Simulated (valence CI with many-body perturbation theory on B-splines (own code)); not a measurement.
Values are calculated unless marked as measured or tabulated.
# Hyperfine factors and g values of Mt78+

Level of theory: valence CI with perturbative core correlation (CI+MBPT): three valence electrons over a frozen Dirac-Fock core [Ar] 3d10, a basis of 11 s, 11 p, 10 d, 8 f, 5 g, 2 h functions for each j, with the one-electron correlation potential Σ1 (screened to all orders), the two-electron term Σ2, the three-electron term Σ3, Breit, model QED; selected single and double excitations, second order for the rest, scaled by the run's own slope (own B-spline code, finite nucleus).

The last digits are not significant, and no measured levels were compared; by estimate large intervals hold to a few tenths of a per cent, small ones and those within an open d or f shell to about a per cent.

A/g_I is the dipole constant over the nuclear g factor μ/I (μ in nuclear magnetons, uniformly magnetised nucleus), B/Q the quadrupole constant per barn. Both hold the static response of the core; the bare values leave it out. Large factors of s and p1/2 electrons are usually good to 5 to 10 %; those of open d and f shells near neutrality can be off by tens of per cent, and small factors of p3/2, d and f electrons come from cancelling terms and can be off by a factor of two or in sign, in half-filled shells by more. B is blank for J = 1/2, where it vanishes, and for nearly pure S terms. Energies count from the lowest level.

Levels are named by their leading jj configuration (3d3/2^4 stands for four electrons in 3d with j = 3/2), which in mixed levels can hold well under half, so a name can repeat and another be missing. Letters in brackets count levels of one name in rising energy.

| Level | E (eV) | g | A/g_I (MHz) | A/g_I bare | B/Q (MHz/b) | B/Q bare |
| --- | --- | --- | --- | --- | --- | --- |
| (4s^2 4p1/2) J=1/2 | 0.0 | 0.645 | 7290000 | 7120000 |  |  |
| (4s 4p1/2^2) J=1/2 | 202.2 | 2.025 | 1.74e+07 | 1.70e+07 |  |  |
| (4s^2 4p3/2) J=3/2 | 820.8 | 1.320 | 277000 | 266000 | 654000 | 639000 |
| (4s 4p1/2 4p3/2) J=3/2 [a] | 997.3 | 1.611 | 3180000 | 3100000 | 538000 | 526000 |
| (4s 4p1/2 4p3/2) J=5/2 | 1012.9 | 1.323 | 5100000 | 4970000 | 590000 | 577000 |
| (4s 4p1/2 4p3/2) J=3/2 [b] | 1031.9 | 1.016 | 647000 | 629000 | 297000 | 290000 |
| (4s 4p1/2 4p3/2) J=1/2 | 1035.1 | 1.303 | -7760000 | -7580000 |  |  |
| (4s^2 4d3/2) J=3/2 | 1117.2 | 0.796 | 106000 | 107000 | 129000 | 128000 |
| (4p1/2^2 4p3/2) J=3/2 | 1233.2 | 1.304 | 357000 | 343000 | 615000 | 602000 |
| (4s^2 4d5/2) J=5/2 | 1265.2 | 1.189 | 77700 | 77900 | 118000 | 115000 |
| (4s 4p1/2 4d3/2) J=3/2 [a] | 1278.4 | 0.515 | -1250000 | -1220000 | 120000 | 118000 |
| (4s 4p1/2 4d3/2) J=5/2 | 1293.7 | 1.007 | 5020000 | 4900000 | 92400 | 92000 |
| (4s 4p1/2 4d3/2) J=1/2 | 1316.2 | 0.423 | -8000000 | -7800000 |  |  |
| (4s 4p1/2 4d3/2) J=3/2 [b] | 1321.1 | 1.230 | 4640000 | 4530000 | 81700 | 80500 |
| (4s 4p1/2 4d5/2) J=5/2 [a] | 1443.4 | 1.351 | 1460000 | 1430000 | 112000 | 110000 |
| (4s 4p1/2 4d5/2) J=7/2 | 1456.1 | 1.227 | 3540000 | 3460000 | 63700 | 62300 |
| (4s 4p1/2 4d5/2) J=5/2 [b] | 1465.9 | 1.032 | 80300 | 82100 | 113000 | 111000 |
| (4s 4p1/2 4d5/2) J=3/2 | 1468.4 | 1.120 | -4780000 | -4660000 | 60100 | 58900 |
| (4p1/2^2 4d3/2) J=3/2 | 1509.0 | 0.781 | 142000 | 139000 | 124000 | 123000 |
| (4s^2 4f5/2) J=5/2 | 1560.8 | 0.846 | 23000 | 26900 | 39500 | 35500 |
| (4s^2 4f7/2) J=7/2 | 1610.1 | 1.132 | 50400 | 51400 | 42300 | 35400 |
| (4p1/2^2 4d5/2) J=5/2 | 1671.9 | 1.185 | -9640 | -4180 | 98500 | 96300 |
| (4s 4p1/2 4f5/2) J=5/2 [a] | 1736.7 | 0.697 | -946000 | -919000 | 36500 | 32600 |
| (4s 4p1/2 4f5/2) J=7/2 | 1750.0 | 0.987 | 3520000 | 3430000 | -4270 | -7310 |
| (4s 4p1/2 4f5/2) J=5/2 [b] | 1757.7 | 1.059 | 2350000 | 2300000 | 57400 | 53900 |
| (4s 4p1/2 4f5/2) J=3/2 | 1758.5 | 0.651 | -4890000 | -4770000 | 3940 | 2080 |
| (4s 4p1/2 4f7/2) J=7/2 [a] | 1789.1 | 1.220 | 738000 | 723000 | 32900 | 26100 |
| (4s 4p1/2 4f7/2) J=9/2 | 1802.6 | 1.175 | 2760000 | 2700000 | -17200 | -22800 |
| (4s 4p1/2 4f7/2) J=7/2 [b] | 1806.8 | 1.049 | 119000 | 120000 | 71000 | 64400 |
| (4s 4p1/2 4f7/2) J=5/2 | 1809.5 | 1.068 | -3380000 | -3290000 | 8190 | 3490 |
| (4s 4p3/2^2) J=5/2 | 1826.7 | 1.442 | 3710000 | 3610000 | 71500 | 70000 |
| (4s 4p3/2^2) J=1/2 | 1855.0 | 1.961 | 1.75e+07 | 1.71e+07 |  |  |
| (4s 4p3/2^2) J=3/2 | 1860.3 | 1.187 | -3160000 | -3090000 | -53600 | -52600 |
| (4p1/2^2 4f5/2) J=5/2 | 1964.3 | 0.844 | 41400 | 42200 | 14500 | 10900 |
| (4p1/2^2 4f7/2) J=7/2 | 2017.3 | 1.132 | 13000 | 17700 | 9960 | 3620 |
| (4p1/2 4p3/2^2) J=3/2 | 2045.6 | 1.447 | -1040000 | -1020000 | 15500 | 15100 |
| (4p1/2 4p3/2^2) J=5/2 | 2048.1 | 1.179 | 1790000 | 1740000 | 15600 | 15300 |
| (4p1/2 4p3/2^2) J=1/2 | 2062.0 | 0.653 | 7370000 | 7190000 |  |  |
| (4s 4p3/2 4d3/2) J=3/2 [a] | 2114.3 | 1.263 | 1680000 | 1640000 | 3040 | 2100 |
| (4s 4p3/2 4d3/2) J=1/2 [a] | 2114.8 | 2.190 | 7960000 | 7750000 |  |  |

The calculation behind this needed 2.1 min on one thread of Intel Xeon Platinum 8259CL (Skylake/Cascade Lake). The host was shared with other jobs.
